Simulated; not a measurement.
Results of a calculation; reference values are marked as such.
Q: Isoelectronic series with 15 electrons, all held in the configuration [Ne] 3s2 3p3, which need not be the ground one along the series. Code: a radial shooting solver on a logarithmic mesh with Libxc functionals. Model: Dirac Kohn-Sham, PBE, spin-unpolarised, spherical densities, finite nucleus; open shells fill j = l - 1/2 first; Fermi nuclear charge, rms radius of each element as measured or else 0.836 A^(1/3) + 0.57 fm. Total energies (hartree) and mean radii <r> (bohr):

ion,E (hartree),3p3/2,3p1/2
Cf83+,-23594.5043,0.1327,0.1164
Lr88+,-26657.0149,0.1250,0.1075
Hs93+,-30043.1937,0.1180,0.09920

Estimate the row of Og103+.

A: E (hartree) -38017.8991; 3p3/2 0.1059; 3p1/2 0.08391.

Run times: 4 timed runs behind this took 0.07 to 5.3 s of wall time each, on one thread of Arm Neoverse N1. The hosts were shared, so the times are rough.
